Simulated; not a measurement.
Results of a calculation; reference values are marked as such.
All-electron atom: the lead ion Pb2+ in [Hg]. Level of theory: non-relativistic Kohn-Sham, exchange-only B88, spin-polarised, spherical densities, point nucleus; relativity is left out, which matters for an element this heavy (a radial shooting solver on a logarithmic mesh with Libxc functionals).

Unscreened Slater integrals over Kohn-Sham orbitals (hartree). They are taken over the spin-up orbitals.

F0(6s,6s): 0.36875
F0(6s,5d): 0.44471
G2(6s,5d): 0.066214
F0(6s,5p): 0.45772
G1(6s,5p): 0.029251
F0(6s,5s): 0.46107
G0(6s,5s): 0.019315
F0(5d,5d): 0.70943
F2(5d,5d): 0.37101
F4(5d,5d): 0.24782
F0(5d,5p): 0.78123
F2(5d,5p): 0.40195
G1(5d,5p): 0.50145
G3(5d,5p): 0.31219
F0(5d,5s): 0.80107
G2(5d,5s): 0.37248
F0(5p,5p): 0.88253
F2(5p,5p): 0.47673
F0(5p,5s): 0.91257
G1(5p,5s): 0.63258
F0(5s,5s): 0.94651

Time and hardware: the run behind this needed 0.27 s (wall time) on one thread (processor not recorded).
